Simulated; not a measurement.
Reactions of CH9BGeSi (`B[CH]([SiH3])[GeH3]`).

Computed with an electronic-structure code on PBE0-D4/def2-TZVP structures; ΔE is electronic, products minus reactants. CCSD(T)/CBS adds triple-zeta CCSD(T) − MP2 to the extrapolated MP2 energy (def2 sets, frozen cores). This one scheme is used for every species. def2 core potentials past Kr. For Ge, In, Se outer-core shells are correlated without core-valence functions, which leaves a few kJ/mol of doubt a bond. Scalar relativity is left out up to krypton. Each species was taken in one conformer, which may not be the lowest.

(1) Order these by ΔE at CCSD(T)/CBS, lowest first. (An estimate is asked.)
A. `B[CH]([SiH3])[GeH3]` → `B[CH2][GeH3]` + `[SiH2]`
B. `B[CH]([SiH3])[GeH3]` + `[OH][In]([SH])[Cl]` → `[SiH3][O][In]([SH])[Cl]` + `B[CH2][GeH3]`
C. `B[CH]([SiH3])[GeH3]` + H–F → `F[CH]([SiH3])[GeH3]` + BH₃
D. `B[CH]([SiH3])[GeH3]` + NH₃ → `N[CH]([SiH3])[GeH3]` + BH₃
E. `B[CH]([SiH3])[GeH3]` + H₂ → `B[CH2][GeH3]` + SiH₄
F. `B[CH]([SiH3])[GeH3]` + `N[SiH2][SeH]` → `[SiH3]N[SiH2][SeH]` + `B[CH2][GeH3]`
G. `B[CH]([SiH3])[GeH3]` + `NC(=O)S` → `O=C(S)[NH][GeH3]` + `BC[SiH3]`
H. `B[CH]([SiH3])[GeH3]` + H₂O → `B[CH](O)[GeH3]` + SiH₄

Largest T1 diagnostic: 0.015, for `NC(=O)S`.

Answers

(1) B (-0.92 eV), F (-0.43 eV), G (-0.21 eV), E (-0.07 eV), H (+1.33 eV), D (+1.47 eV), C (+1.79 eV), A (+2.58 eV).

Wall-clock times of runs on species here (2 to 13 atoms): PBE0-D4/def2-TZVP vibrational analysis (13 runs), 0.15 s to 3.6 min each on 2 to 4 threads; PBE0-D4/def2-TZVP relaxation (19 runs), 0.15 to 96 s each on 2 to 4 threads, plus one NVIDIA H100 GPU for one of the runs. They ran on various AMD EPYC, Arm Neoverse and Intel Xeon processors (where recorded). Some hosts and some GPUs were shared, and the program was a development build.
